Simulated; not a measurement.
At LXIV, 22 electrons, occupied as [Ar] 3d3 6d1 (not the ground configuration). Method: Dirac Kohn-Sham, PBE, spin-unpolarised, spherical densities, point nucleus; open shells are shared between the two j in proportion to 2j + 1; computed with a radial shooting solver on a logarithmic mesh with Libxc functionals.

Radial electron density D(r) = 4 pi r^2 rho(r):

```
   r/bohr * D(r) (the largest magnitude, 151, reaches the edge; | marks zero)
 0.002501 |                 *
 0.002865 |                    *
 0.003256 |                       *
 0.003731 |                           *
  0.00424 |                              *
 0.004819 |                                 *
 0.005521 |                                     *
 0.006275 |                                        *
  0.00719 |                                          *
 0.008171 |                                            *
 0.009287 |                                             *
  0.01064 |                                             *
  0.01209 |                                            *
  0.01385 |                                           *
  0.01575 |                                         *
   0.0179 |                                        *
   0.0205 |                                       *
   0.0233 |                                        *
   0.0267 |                                          *
  0.03035 |                                              *
  0.03449 |                                                 *
  0.03951 |                                                     *
  0.04491 |                                                      *
  0.05104 |                                                    *
  0.05848 |                                               *
  0.06646 |                                        *
  0.07614 |                                 *
  0.08654 |                             *
  0.09836 |                           *
   0.1127 |                             *
   0.1281 |                               *
   0.1467 |                              *
   0.1668 |                           *
   0.1895 |                    *
   0.2172 |            *
   0.2468 |      *
   0.2828 |  *
   0.3214 |*
   0.3653 *
   0.4185 *
   0.4756 *
   0.5449 *
   0.6193 *
   0.7039 |*
   0.8064 |*
   0.9166 |*
     1.05 *
    1.193 *
    1.356 *
    1.554 *
    1.766 *
```

D(r) has 5 maxima, at r = 0.0101, 0.0446, 0.135, 0.422, 0.819 bohr, and minima at 0.0205, 0.0968, 0.380, 0.576 bohr, inside which lie 2.06, 10.94, 21.10, 21.23 electrons.

Cost: the calculation behind this took 0.07 s of wall time on one thread (processor not recorded).
